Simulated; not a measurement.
The numbers below are computed, except where a source is named.
Species: Pa+. Configuration: [Rn] 5f2 7s1 6f1 (not the ground configuration). Level of theory: scalar-relativistic Kohn-Sham, LDA (Slater exchange, Perdew-Zunger correlation), spin-polarised, spherical densities, finite nucleus; open shells are filled with parallel spins first (spin-orbit coupling, left out, can overturn this in heavy ions); Fermi nuclear charge, rms radius 5.6995 fm (a radial shooting solver on a logarithmic mesh with Libxc functionals).

Normalised radial functions P(r) = r R(r), r in bohr:

```
   r/bohr * 6s up (the largest magnitude, 0.894, reaches the edge; | marks zero)
  0.00358                             |   *
  0.00505                             |   *
 0.007067                             |   *
 0.009969                             |  *
  0.01395                             |*
  0.01968                           * |
  0.02776                        *    |
  0.03884                       *     |
  0.05479                          *  |
  0.07667                             |   *
   0.1081                             |       *
   0.1513                             |  *
   0.2135                    *        |
   0.3011                    *        |
   0.4214                             |       *
   0.5944                             |               *
   0.8317                          *  |
    1.173  *                          |
    1.642  *                          |
    2.316                *            |
    3.267                          *  |
    4.571                             *
    6.448                             *
    9.023                             *
    12.73                             *
    17.81                             *
    25.12                             *
```

6s up: eigenvalue -56.880 eV, 5 radial nodes at r = 0.0157, 0.0644, 0.166, 0.365, 0.797 bohr, <r> = 1.50 bohr, 90 % of the charge inside 2.13 bohr.

Cost: the run behind this took 0.46 s (wall time) on one thread (processor not recorded).
